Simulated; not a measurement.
Co(OMe)2 (C2H6CoO2). The state is a quartet with charge 0. Geometry r2SCAN-D4/def2-SVP.

Cartesian coordinates in Å:
```
Co -0.0179 0.0253 0.0246
O -1.4463 -0.0962 -0.8973
C -2.5814 -0.2149 -1.6637
H -2.7854 -1.2723 -1.9278
H -2.4927 0.3516 -2.6127
H -3.4734 0.1711 -1.1300
O 1.4164 0.1392 0.9383
C 2.5858 0.2086 1.6576
H 3.4410 -0.2047 1.0854
H 2.5147 -0.3631 2.6050
H 2.8391 1.2555 1.9206
```

The 6-31G sets use Cartesian d functions. HSE06 is defined as in plane-wave codes, on full-range PBE exchange.

Q: Estimate the α-spin orbital energies around the gap (eV) with HF/6-31G, PBE-D4/def2-SVP, PBE-D4/def2-TZVPD, HSE06-D4/def2-TZVP, CAM-B3LYP-D4/def2-TZVP.

A: 
```
orbital  HF/6-31G  PBE-D4/def2-SVP  PBE-D4/def2-TZVPD  HSE06-D4/def2-TZVP  CAM-B3LYP-D4/def2-TZVP
 HOMO−9    -16.32           -10.60             -10.85              -11.95                  -13.94
 HOMO−8    -16.32            -8.22              -8.63              -11.19                  -13.05
 HOMO−7    -16.07            -8.22              -8.63              -10.93                  -12.87
 HOMO−6    -15.99            -7.54              -8.11              -10.93                  -12.87
 HOMO−5    -15.99            -6.40              -6.99               -9.96                  -11.98
 HOMO−4    -14.23            -6.40              -6.81               -8.17                  -10.15
 HOMO−3    -11.47            -6.36              -6.81               -7.73                   -9.64
 HOMO−2    -11.47            -5.77              -6.14               -7.73                   -9.63
 HOMO−1    -10.74            -4.89              -5.34               -6.75                   -8.60
   HOMO    -10.74            -4.89              -5.34               -6.75                   -8.60
   LUMO      2.47            -0.36              -0.78               -0.29                    0.89
 LUMO+1      2.70             1.51              -0.02                1.37                    2.51
 LUMO+2      2.70             1.60               0.03                1.56                    2.68
 LUMO+3      4.38             2.14               0.04                2.38                    3.73
 LUMO+4      6.92             2.14               0.08                2.38                    3.73
 LUMO+5      8.75             3.16               1.13                2.85                    4.08
 β HOMO    -11.01            -4.65              -5.02               -6.61                   -8.66
 β LUMO      2.67            -3.85              -4.54               -2.49                   -0.96
```

Timing: 5 timed runs behind this (inputs of 11 atoms) took 1.8 to 19 s of wall time each (median 13 s), on 4 threads of AMD EPYC 9R14. For example: PBE-D4/def2-SVP single point, 12 s; PBE-D4/def2-TZVPD single point, 13 s; CAM-B3LYP-D4/def2-TZVP single point, 19 s. Launch command: `dft run in.yaml --threads 4 --pin off --events-out ev --progress --plain --max-ram 8704MiB`. The times give a sense of scale, and aren't a controlled comparison. The hosts were shared, so the times are rough. The program was a development build.
